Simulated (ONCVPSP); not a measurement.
## Before and after: ONCV potential for Bk (Z = 97)

berkelium (Bk), optimised norm-conserving Vanderbilt (ONCV), made with ONCVPSP 4.0.1 (PBEsol, scalar-relativistic). Core [Xe] 4f14 5d10 5f8, reference 6s2 6p6 6d1 7s2. Waves: 6s+7s: rc 2.45 bohr, ncon 4, nbas 8, qcut 5.4 1/bohr, 2 projectors; 6p: rc 2.20 bohr, ncon 5, nbas 8, qcut 6.4 1/bohr, 2 projectors, debl 3.1 Ha; 6d: rc 4.00 bohr, ncon 5, nbas 10, qcut 3.3 1/bohr, 2 projectors, debl 3.8 Ha. Local part: polynomial inside 1.45 bohr (lpopt 5, dvloc0 -1 Ha). Core correction: polynomial model core, fcfact 0.55.

Change: p: debl 1.7.

Cutoffs: the cutoffs (Ha) at which the residual kinetic energy of the hardest occupied pseudo-wave falls to 1 and 0.1 mHa per electron; they do not see the model core or the augmentation charge, which bear on the density cutoff. Errors are all-electron minus pseudo energies relative to the spin-unpolarised reference configuration.

Question: How do hardness, ghosts and transferability respond?

Answer: The potential gets neither clearly harder nor softer (16 Ha and 18 Ha → 16 Ha and 18 Ha); both files keep a bound ghost (s); the errors of the 3 common tests hardly move.

```tsv
quantity	base	changed
cutoff, loose	16 Ha	16 Ha
cutoff, tight	18 Ha	18 Ha
bound ghosts	s	s
GHOST(+) flags under 300 eV	d at 72.0 eV, d at 114.5 eV, p at 143.8 eV	d at 72.0 eV, d at 114.5 eV, p at 129.0 eV
tests with a reliable result	3 of 4	3 of 4
error for 6s2 6p6 6d1 7s1, meV [ΔE 7.29 eV]	-37	-37
error for 6s2 6p6 6d1 7s0, meV [ΔE 20.28 eV]	-208	-208
error for 6s1 6p6 6d1 7s2, meV [ΔE 63.53 eV]	-1385	-1382
s: phases at 2.49 bohr within 0.05 rad from the reference energy up to (Ha; the scan ends near 5)	4.2	4.2
p: phases at 2.24 bohr within 0.05 rad from the reference energy up to (Ha; the scan ends near 5)	to the end of the scan	4.4
d: phases at 4.07 bohr within 0.05 rad from the reference energy up to (Ha; the scan ends near 5)	0.1	0.1
rms error of d²Exc/dni dnj with the model core, mHa	0.63	0.63
```

 A true bound ghost makes a file unfit for plane-wave use even where its test errors are small: the radial tests pick states by their node count and pass the ghost by.

Time and hardware: two timed runs behind this needed 7.3 s of wall time each, on one thread (processor not recorded).
